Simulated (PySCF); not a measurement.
## Substituent chemical shifts

Parent skeleton `[F:1][CH:2]([F:3])[C:4]1([F:5])[CH2:6][SiH2:7]1`; one hydrogen on atom 6 is replaced by X. Hydrogens on one atom are averaged.

[PySCF 2.14: GIAO PBE0/pcSseg-1 shieldings; geometry from GFN2-xTB; single conformer; equivalent nuclei averaged; gas phase; no relativistic terms]

δ = σ(ref) − σ, references computed at the same level: 19F (170.95 ppm) against CFCl3; 13C (186.93 ppm) and 29Si (349.16 ppm) and 1H (31.72 ppm) against TMS.

Task: Give δ (ppm) for X = NHSiH3, SSiH3, Cl, CH2SiH3, N(SiH3)2, CH2NH2, CH=NMe, NHCH3, OC2H5.

Result: 
```tsv
X	SMILES	F1	C2	F3	C4	F5	C6	Si7	H(C2)	H(C6)
NHSiH3	FC(F)[C@@]1(F)[SiH2][C@H]1N[SiH3]	-134.6	125.6	-140.8	86.1	-228.4	46.7	-120.5	7.17	3.37
SSiH3	FC(F)[C@@]1(F)[SiH2][C@@H]1S[SiH3]	-119.4	124.0	-146.1	90.2	-238.6	22.1	-131.5	6.70	2.58
Cl	FC(F)[C@@]1(F)[SiH2][C@H]1Cl	-140.7	119.6	-139.1	89.4	-221.6	41.2	-119.8	6.69	3.76
CH2SiH3	FC(F)[C@@]1(F)[SiH2][C@H]1C[SiH3]	-141.6	121.1	-131.9	90.0	-224.6	23.7	-127.8	6.73	1.62
N(SiH3)2	FC(F)[C@@]1(F)[SiH2][C@@H]1N([SiH3])[SiH3]	-128.2	124.0	-130.7	97.1	-244.2	45.8	-127.0	7.06	3.72
CH2NH2	NC[C@@H]1[SiH2][C@@]1(F)C(F)F	-117.4	124.8	-145.9	94.8	-244.6	29.1	-137.5	6.76	2.21
CH=NMe	C/N=C/[C@@H]1[SiH2][C@@]1(F)C(F)F	-136.4	123.5	-132.6	97.9	-239.6	27.2	-123.4	6.95	2.65
NHCH3	CN[C@@H]1[SiH2][C@@]1(F)C(F)F	-119.9	124.0	-149.2	92.0	-256.7	44.1	-134.1	6.74	3.04
OC2H5	CCO[C@@H]1[SiH2][C@@]1(F)C(F)F	-118.1	124.1	-150.9	90.3	-256.2	63.2	-133.8	6.79	4.00
```

Task: Which position responds most, and to which substituents?

Result: C6: from 22.1 ppm with SSiH3 to 63.2 ppm with OC2H5.

Unscaled 19F shifts against computed CFCl3 carry errors that often reach 10 to 50 ppm.

Cost: 9 timed runs behind this (PBE0/pcSseg-1 NMR shielding; inputs of 12 to 20 atoms) took 52 s to 2.2 min of wall time each (median 79 s), on one thread of Arm Neoverse N1. The hosts were shared, so the times are rough.
